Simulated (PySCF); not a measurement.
Species: C7H14Si.
Numbering: `[CH2:1]=[CH:2][C:3](=[CH2:4])[CH2:5][CH2:6][SiH2:7][CH3:8]` (hydrogens: H9, H10 on C1; H11 on C2; H12, H13 on C4; H14, H15 on C5; H16, H17 on C6; H18, H19 on Si7; H20, H21, H22 on C8)

Method: PBE0-D3(BJ)/def2-SVP geometry optimisation, gas phase in PySCF; density fitting, grid level 1; the optimiser is geomeTRIC in internal coordinates, started from a GFN2-xTB structure.

Step 0: E = -15344.4243 eV
```
atom  x, y, z in Å  |  force x, y, z in eV/Å
C1      2.4139    0.7162    0.8718    0.107   0.177  -0.013
C2      2.2033   -0.5787    1.0791   -0.199  -0.340   0.033
C3      0.9276   -1.2780    0.9962   -0.238   0.446   0.033
C4      0.8695   -2.5839    1.2594    0.009  -0.166   0.076
C5     -0.2999   -0.5242    0.5647    0.324  -0.236  -0.437
C6     -0.3304   -0.3680   -0.9603   -0.590   0.255   0.241
Si7    -1.8733    0.5513   -1.5946    0.900   0.486   0.566
C8     -1.8818    2.3286   -0.9249   -0.053  -0.649  -0.263
H9      3.3999    1.1414    0.9580    0.547   0.193   0.071
H10     1.6278    1.4042    0.6108   -0.510   0.347  -0.157
H11     3.0437   -1.2095    1.3441    0.389  -0.226   0.095
H12    -0.0560   -3.1326    1.2087   -0.561  -0.263  -0.032
H13     1.7435   -3.1494    1.5371    0.545  -0.266   0.134
H14    -1.1895   -1.0695    0.8854   -0.260  -0.104   0.196
H15    -0.3199    0.4570    1.0407   -0.081   0.328   0.239
H16    -0.2854   -1.3626   -1.4079   -0.026  -0.324  -0.241
H17     0.5748    0.1491   -1.2835    0.244   0.237  -0.252
H18    -1.8375    0.5758   -3.0627   -0.073   0.004  -0.545
H19    -3.0835   -0.1481   -1.1416   -0.451  -0.280   0.125
H20    -1.9328    2.3502    0.1603   -0.032  -0.064   0.513
H21    -0.9873    2.8688   -1.2235    0.452   0.189  -0.185
H22    -2.7372    2.8813   -1.3015   -0.441   0.257  -0.196
```

Q: Estimate the geometry and energy of step 1. (The exact step hangs on the optimiser's Hessian estimate; all steps are aligned on step 0, rigid shifts and turns removed.)

A: E = -15344.5152 eV, largest force 0.155 eV/Å
```
atom  x, y, z in Å  |  force x, y, z in eV/Å
C1      2.4019    0.7256    0.8664   -0.003   0.077  -0.023
C2      2.2098   -0.5833    1.0755    0.057  -0.028   0.019
C3      0.9337   -1.2994    1.0058    0.015  -0.015  -0.050
C4      0.8905   -2.6067    1.3157   -0.017  -0.065   0.020
C5     -0.2971   -0.5654    0.5421   -0.085   0.063   0.091
C6     -0.3477   -0.3775   -0.9786    0.124   0.030  -0.063
Si7    -1.8452    0.5944   -1.5951   -0.117  -0.102  -0.008
C8     -1.8738    2.3518   -0.9224    0.046   0.055   0.037
H9      3.3973    1.1693    0.9521   -0.024  -0.011   0.002
H10     1.5827    1.4035    0.6066    0.025  -0.024   0.007
H11     3.0772   -1.2023    1.3364   -0.024   0.012  -0.001
H12    -0.0464   -3.1711    1.2810    0.026   0.017  -0.001
H13     1.7922   -3.1520    1.6119   -0.025   0.022   0.004
H14    -1.1893   -1.1231    0.8727    0.029   0.030  -0.014
H15    -0.3470    0.4167    1.0472   -0.010  -0.054  -0.016
H16    -0.3351   -1.3689   -1.4650   -0.043   0.048  -0.020
H17     0.5668    0.1335   -1.3309   -0.036  -0.017   0.016
H18    -1.8502    0.6271   -3.0949    0.047   0.007   0.036
H19    -3.0911   -0.1278   -1.1655    0.019   0.044  -0.003
H20    -1.9142    2.3619    0.1791    0.005  -0.022  -0.033
H21    -0.9736    2.9077   -1.2332   -0.023  -0.029   0.007
H22    -2.7520    2.9053   -1.2913    0.013  -0.038  -0.008
```

The energy changes by -0.0909 eV. The first-order estimate −F·Δx gives -0.1940 eV and the mean of the old and new forces, exact on a quadratic surface, -0.0907 eV. The step makes an angle of 71° with the force vector and moves no atom by more than 0.089 Å.

What follows is the cost of the whole optimisation. Time: 45 s wall; peak memory 0.77 GiB. Hardware: one thread, Intel Xeon 6975P-C (x86_64), no GPU, on a shared host.
